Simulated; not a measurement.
## A relaxation, step by step

CH₁₀N₂Si, closed shell, PBE0-D4/def2-TZVP. Settings:

```yaml
hamiltonian: {xc: pbe0, dispersion: d4}
relax: {f_tol: 0.005, max_steps: 200}
```

Start, a step off a saddle point along its unstable mode:

```xyz
14
angstrom
Si -0.8592 0.7699 0.3368
N -0.0814 -0.7954 -0.2598
C 0.3791 -0.7703 -1.6352
H -1.9050 0.8375 -0.7391
H -0.1346 2.0524 0.0361
H -1.7543 0.7286 1.5455
H 0.7655 -0.4125 0.9322
N 0.7474 0.3310 1.6357
H -0.6945 -1.5884 -0.1071
H -0.4146 -0.4873 -2.3350
H 0.7844 -1.7415 -1.9341
H 1.1880 -0.0385 -1.7333
H 1.4800 1.0307 1.6702
H 0.4992 0.0839 2.5870
```

| step | energy less the last (meV) | largest force component (eV/Å) |
| --- | --- | --- |
| 1 | 997.6 | 2.395 |
| 9 (rejected trial) | 69.6 | 0.762 |
| 17 (rejected trial) | 34.2 | 0.286 |
| 25 | 28.1 | 0.038 |
| 33 (rejected trial) | 27.8 | 0.207 |
| 41 | 26.4 | 0.028 |
| 49 (rejected trial) | 26.3 | 0.127 |
| 57 | 25.8 | 0.019 |
| 65 | 25.5 | 0.004 |
| 73 | 25.0 | 0.037 |
| 81 | 23.8 | 0.019 |
| 89 (rejected trial) | 21.6 | 0.273 |
| 97 | 7.0 | 0.057 |
| 105 | 1.3 | 0.067 |
| 113 | 0.1 | 0.025 |
| 116 | 0.0 | 0.005 |

Step 105, positions (Å) and forces (eV/Å):

```json
{"atom": "Si1", "x": "-1.591", "y": "1.033", "z": "-0.494", "Fx": "0.001", "Fy": "0.002", "Fz": "-0.001"}
{"atom": "N2", "x": "-0.645", "y": "-0.390", "z": "-0.283", "Fx": "-0.001", "Fy": "0.001", "Fz": "0.010"}
{"atom": "C3", "x": "0.384", "y": "-0.781", "z": "-1.229", "Fx": "0.003", "Fy": "0.001", "Fz": "-0.007"}
{"atom": "H4", "x": "-2.436", "y": "1.057", "z": "-1.727", "Fx": "-0.001", "Fy": "-0.002", "Fz": "0.001"}
{"atom": "H5", "x": "-0.667", "y": "2.195", "z": "-0.577", "Fx": "-0.003", "Fy": "-0.002", "Fz": "-0.001"}
{"atom": "H6", "x": "-2.483", "y": "1.149", "z": "0.688", "Fx": "-0.001", "Fy": "0.002", "Fz": "-0.001"}
{"atom": "H7", "x": "0.888", "y": "-0.162", "z": "1.380", "Fx": "0.004", "Fy": "-0.010", "Fz": "0.009"}
{"atom": "N8", "x": "1.728", "y": "-0.374", "z": "1.914", "Fx": "0.003", "Fy": "0.047", "Fz": "0.048"}
{"atom": "H9", "x": "-1.097", "y": "-1.179", "z": "0.154", "Fx": "-0.001", "Fy": "0.001", "Fz": "-0.003"}
{"atom": "H10", "x": "-0.008", "y": "-1.295", "z": "-2.115", "Fx": "0.000", "Fy": "-0.001", "Fz": "0.002"}
{"atom": "H11", "x": "1.121", "y": "-1.428", "z": "-0.746", "Fx": "-0.001", "Fy": "0.001", "Fz": "0.001"}
{"atom": "H12", "x": "0.915", "y": "0.110", "z": "-1.574", "Fx": "0.001", "Fy": "0.001", "Fz": "-0.003"}
{"atom": "H13", "x": "1.492", "y": "-0.291", "z": "2.897", "Fx": "0.014", "Fy": "-0.007", "Fz": "-0.067"}
{"atom": "H14", "x": "2.401", "y": "0.356", "z": "1.713", "Fx": "-0.021", "Fy": "-0.034", "Fz": "0.012"}
```

Last step (116):

| atom | x (Å) | y (Å) | z (Å) |
| --- | --- | --- | --- |
| Si1 | -1.6482 | 1.0404 | -0.5519 |
| N2 | -0.6081 | -0.3001 | -0.2620 |
| C3 | 0.4006 | -0.7137 | -1.2216 |
| H4 | -2.5505 | 0.9006 | -1.7355 |
| H5 | -0.8020 | 2.2405 | -0.7884 |
| H6 | -2.4913 | 1.2181 | 0.6584 |
| H7 | 0.9374 | -0.1160 | 1.4115 |
| N8 | 1.7125 | -0.4875 | 1.9550 |
| H9 | -0.9986 | -1.0775 | 0.2494 |
| H10 | -0.0025 | -1.3026 | -2.0551 |
| H11 | 1.1775 | -1.3005 | -0.7252 |
| H12 | 0.8810 | 0.1718 | -1.6467 |
| H13 | 1.4769 | -0.3773 | 2.9335 |
| H14 | 2.5153 | 0.1038 | 1.7784 |

The run took about 2.1 min on 8 CPU threads of an Intel Xeon Platinum 8488C (shared host).
